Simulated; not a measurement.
Reaction (ligand exchange at a Ge–C bond): `[CH3][GeH2][C]#CF` + HI → `[CH3][GeH2][I]` + `C#CF`

Gas-phase electronic energies from the program, PBE0-D4/def2-TZVP geometries. CCSD(T)/CBS adds triple-zeta CCSD(T) − MP2 to the extrapolated MP2 energy (def2 sets, frozen cores). This one scheme is used for every species. Elements past krypton have def2 core potentials. For Ge, I outer-core shells are correlated without core-valence functions, which leaves a few kJ/mol of doubt a bond. Scalar relativity is left out up to krypton.

```tsv
species	CCSD(T)/CBS(def2) energy (Eh)
`[CH3][GeH2][C]#CF`	-2292.97901
HI	-298.03592
`[CH3][GeH2][I]`	-2414.65603
`C#CF`	-176.38388
```

Problem. Work out ΔE.

Solution. ΔE = (-2414.65603) + (-176.38388) − (-2292.97901) − (-298.03592) = -0.02498 Eh = -65.6 kJ/mol.

Largest T1 diagnostic among the species: 0.013.

At CCSD(T), def2-SVP lies +10.1 kJ/mol from the extrapolated value and def2-TZVPP +11.5 kJ/mol. Leaving LDA and LC-ωPBE aside and taking each functional with its dispersion term where it has one, the values, not all of them listed here, spread over 14.0 kJ/mol, from BHLYP-D4 to B97M-V. LDA lies +3.5 kJ/mol from PBE without D4. In def2-TZVPP, CCSD(T) changes the Hartree–Fock value by +15.1 kJ/mol (the triples alone add +1.2 kJ/mol) and MP2 changes it by +9.5 kJ/mol.

Wall-clock times of runs on species here (2 to 10 atoms): PBE0-D4/def2-TZVPP single point (4 runs), 0.35 to 6.5 s each; PBE0-D4/def2-TZVP vibrational analysis (4 runs), 3.6 to 80 s each. They ran on 2 to 4 threads of AMD EPYC 7R13 or Intel Xeon 6975P-C (where recorded). Some hosts were shared with other jobs. The program was a development build.
